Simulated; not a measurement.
Am XXI, 75 electrons, occupied as [Xe] 4f14 5d7.

Calculated with a radial shooting solver on a logarithmic mesh with Libxc functionals: scalar-relativistic Kohn-Sham, PBE, spin-polarised, spherical densities, finite nucleus; open shells are filled with parallel spins first (spin-orbit coupling, left out, can overturn this in heavy ions); Fermi nuclear charge, rms radius 5.9048 fm.

Energy parts (Ry):
total: -60465.8890
kinetic: 72044.0165
electron-nucleus: -151478.6495
Hartree: 19935.2348
exchange-correlation: -966.4908

Orbitals (lengths in bohr, moments of r in powers of bohr; r(max) is where P^2 peaks):
orbital  occ.  eigenvalue (Ry)      <r^2>  <1/r>    r(max)
1s up       1        -9249.077  0.0002390  130.0  0.007663
1s down     1        -9249.076  0.0002390  130.0  0.007663
2s up       1        -1777.208   0.003553  30.67   0.04596
2s down     1        -1777.147   0.003553  30.67   0.04596
2p up       3        -1466.256   0.003231  25.17   0.03962
2p down     3        -1466.203   0.003231  25.17   0.03962
3s up       1        -477.1871    0.02275  11.28    0.1303
3s down     1        -477.1605    0.02275  11.28    0.1303
3p up       3        -391.4709    0.02469  9.742    0.1338
3p down     3        -391.4420    0.02469  9.742    0.1338
3d up       5        -320.5534    0.02061  9.004    0.1095
3d down     5        -320.5067    0.02061  9.004    0.1096
4s up       1        -147.0016     0.1039  4.944    0.2893
4s down     1        -146.9465     0.1039  4.943    0.2893
4p up       3        -118.9356     0.1219  4.319    0.3105
4p down     3        -118.8850     0.1219  4.319    0.3106
4d up       5        -91.92399     0.1320  3.906    0.3129
4d down     5        -91.86362     0.1319  3.907    0.3130
4f up       7        -63.83161     0.1272  3.575    0.2695
4f down     7        -63.76692     0.1269  3.577    0.2695
5s up       1        -56.10541     0.4163  2.312    0.5905
5s down     1        -55.84201     0.4150  2.319    0.5894
5p up       3        -46.82893     0.5106  2.026    0.6517
5p down     3        -46.52860     0.5099  2.030    0.6506
5d up       5        -37.14886     0.6314  1.776    0.7153
5d down     2        -36.83884     0.6324  1.776    0.7144

The highest occupied level is 5d down at -501.22 eV. For comparison, the ionisation energy in NIST's Atomic Spectra Database is 511 eV (theoretical). In exact Kohn-Sham theory the highest level is minus the ionisation energy; the functional's error, spin-orbit coupling or QED terms that a run lacks, the filling of open shells and the uncertainty of a tabulated value can all part the two. Spin moment in Bohr magnetons: 3. The spin density at the nucleus is -76.80 e/bohr^3 (1s -2.24, 2s -21.30, 3s 2.45, 4s 19.50, 5s -75.21). The density falls to 0.001 e/bohr^3 at r = 1.75 bohr.

The calculation behind this took 0.36 s on one thread (processor not recorded).
